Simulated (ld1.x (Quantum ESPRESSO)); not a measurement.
## An odd input for ld1.x (Quantum ESPRESSO) 7.5 (Sm)

Command:

```bash
ld1.x < Sm.in > Sm.out
```

Input:

```
&input
   title='Sm', zed=62., rel=1, dft='PZ', iswitch=3,
   config='[Xe] 4f6 5d0 6s1 6p0',
   nld=4, rlderiv=3.40, eminld=-6.0, emaxld=5.0, deld=0.02
 /
 &inputp
   pseudotype=3, lpaw=.true., tm=.true., lloc=-1, rcloc=1.65,
   nlcc=.true.,
   which_augfun='BESSEL', rmatch_augfun=0.95,
   file_pseudopw='Sm.UPF', file_wfcaegen='ae.wfc', file_wfcncgen='nc.wfc', file_beta='beta', file_chi='chi', file_wfcusgen='us.wfc'
 /
8
5S  1  0   2.00   0.00  1.95  2.20  0.0
6S  2  0   1.00   0.00  1.95  2.20  0.0
5P  2  1   6.00   0.00  2.95  3.15  0.0
6P  3  1   0.00   0.00  2.95  3.15  0.0
5D  3  2   0.00   0.00  1.75  2.15  0.0
5D  3  2   0.00   2.80  1.75  2.15  0.0
4F  4  3   6.00   0.00  0.95  1.05  0.0
4F  4  3   0.00   1.55  0.95  1.05  0.0
 &test
   configts(1)='5s2 5p6 5d0 6s1 6p0'
 /
```

Output (end):

```
      Wfc-us  5D rcutus= 2.166  Estimated cut-off energy=    38.79 Ry
      Wfc-us  4F rcutus= 1.049  Estimated cut-off energy=   141.99 Ry
      Wfc-us  4F rcutus= 1.049  Estimated cut-off energy=   159.60 Ry

     Required augmentation: BESSEL   radius:    0.950000
     Suggested rho cutoff for augmentation: 167.35 Ry

     Estimated PAW energy = -588.945282 Ryd

     ------------------- End of pseudopotential generation -------------------

     Computing logarithmic derivative in   3.41827

       Warning: n=1, l=0 expected 0 nodes, found 1
       Setting wfc to zero for this iteration
       (This warning will only be printed once per wavefunction)

       Zero norm: self consistency problem; state:  1 (l=  0, j=0.0)

       Warning: n=2, l=1 expected 0 nodes, found 3
       Setting wfc to zero for this iteration
       (This warning will only be printed once per wavefunction)

       Zero norm: self consistency problem; state:  2 (l=  1, j=0.0)

       Warning: n=2, l=0 expected 1 nodes, found 2
       Setting wfc to zero for this iteration
       (This warning will only be printed once per wavefunction)

       Zero norm: self consistency problem; state:  4 (l=  0, j=0.0)
       Zero norm: self consistency problem; state:  1 (l=  0, j=0.0)
       Zero norm: self consistency problem; state:  2 (l=  1, j=0.0)
       Zero norm: self consistency problem; state:  4 (l=  0, j=0.0)
       Zero norm: self consistency problem; state:  1 (l=  0, j=0.0)
       Zero norm: self consistency problem; state:  2 (l=  1, j=0.0)
       Zero norm: self consistency problem; state:  4 (l=  0, j=0.0)

 %%%%%%%%%%%%%%%%%%%%%%%%%%%%%%%%%%%%%%%%%%%%%%%%%%%%%%%%%%%%%%%%%%%%%%%%%%%%%%
     Error in routine run_pseudo (1):
     Errors in PS-KS equation
 %%%%%%%%%%%%%%%%%%%%%%%%%%%%%%%%%%%%%%%%%%%%%%%%%%%%%%%%%%%%%%%%%%%%%%%%%%%%%%

     stopping ...
```

Question: This input was made by a single change from one that runs to its end. What was changed?

Answer: The change: 4f left out of the test configuration. The program stops in the test that follows the generation: "run_pseudo: Errors in PS-KS equation".

Of two timed runs behind this (1 unconverged or failed), the shorter lasted 0.91 s of wall time and the longer 2.6 s, on one thread (processor not recorded).
